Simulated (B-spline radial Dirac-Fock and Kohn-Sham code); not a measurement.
# Subshell photoionisation cross sections of Sg³⁺ against photon energy

System: seaborgium as Sg³⁺ in the configuration [Rn] 5f14 6d3 (predicted ground configuration).

Model: independent-particle photoionisation in a Dirac-Hartree-Slater potential with a Latter tail, all multipoles, thresholds from Dirac-Fock ΔSCF. Program: a radial atomic solver. Values are in kb per electron; a dash marks an energy below the computed threshold.

```tsv
hν (eV)	2p3/2	3d5/2	4d5/2	4f5/2	6s
134	–	–	–	–	85.3
190	–	–	–	–	35.1
371	–	–	–	–	11.0
402	–	–	–	–	9.74
442	–	–	–	–	8.48
723	–	–	–	–	4.23
790	–	–	–	–	3.74
831	–	–	–	7.57	3.49
1840	–	–	38.5	60.0	1.09
1950	–	–	35.7	51.5	1.00
2250	–	–	29.0	34.8	0.804
2990	–	–	17.8	15.1	0.516
3820	–	–	10.9	7.01	0.350
6130	–	19.7	3.71	1.42	0.159
8040	–	9.02	1.85	0.533	0.100
13000	–	2.05	0.477	0.0850	0.0432
22500	–	0.331	0.0867	0.00912	0.0154
28300	2.54	0.149	0.0406	0.00347	0.00980
28900	2.39	0.138	0.0378	0.00317	0.00939
91000	0.0814	0.00206	0.000641	2.13e-05	0.000829
116000	0.0387	0.000830	0.000263	7.42e-06	0.000476
```

At 116000 eV the multipoles beyond E1 give 36.2 % of 2p3/2, 58.2 % of 3d5/2, 57.4 % of 4d5/2, 74.2 % of 4f5/2, 8.7 % of 6s.

Run: 14 s of CPU time on 1 thread of Neoverse-N1 (shared host), peak memory 0.51 GiB.
